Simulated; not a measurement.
Molecule: CH$_{7}$OSi$_{2}$ (charge 0, doublet). It need not be the lowest isomer of its formula. 
Coordinates optimised at B3LYP-D3(BJ)/def2-TZVP:
```xyz
11

C      2.4777     0.0285     0.4953
Si     1.0102    -0.2969    -0.6240
O     -0.3673     0.0048     0.2281
Si    -1.9980     0.1694     0.2105
H      2.4434     1.0577     0.8647
H      2.4773    -0.6442     1.3539
H      3.4119    -0.1116    -0.0520
H      1.0417     0.6111    -1.8125
H     -2.6387    -1.1210    -0.1340
H     -2.3997     1.1902    -0.7859
H     -2.4346     0.5940     1.5579
```
Charge 0, spin multiplicity 2.

Dipole moments at this geometry, in debye (magnitudes).

```json
[
 {"level": "BLYP/def2-TZVPD", "program": "unnamed code", "dipole (D)": "0.63"},
 {"level": "revPBE/def2-TZVPD", "program": "unnamed code", "dipole (D)": "0.70"},
 {"level": "r2SCAN/def2-TZVPD", "program": "unnamed code", "dipole (D)": "…"},
 {"level": "B3LYP/def2-TZVPD", "program": "unnamed code", "dipole (D)": "0.60"},
 {"level": "PBE0/def2-TZVPD", "program": "unnamed code", "dipole (D)": "0.65"},
 {"level": "r2SCANh/def2-TZVPD", "program": "unnamed code", "dipole (D)": "0.66"},
 {"level": "r2SCAN0/def2-TZVPD", "program": "unnamed code", "dipole (D)": "0.63"},
 {"level": "HSE06/def2-TZVPD", "program": "unnamed code", "dipole (D)": "0.65"},
 {"level": "CCSD(T)/aug-cc-pV(D+d)Z", "program": "unnamed code", "dipole (D)": "…"}
]
```

**Question.** What belongs in the gaps?

**Answer.** 
- r2SCAN/def2-TZVPD, dipole (D): 0.68
- CCSD(T)/aug-cc-pV(D+d)Z, dipole (D): 0.57
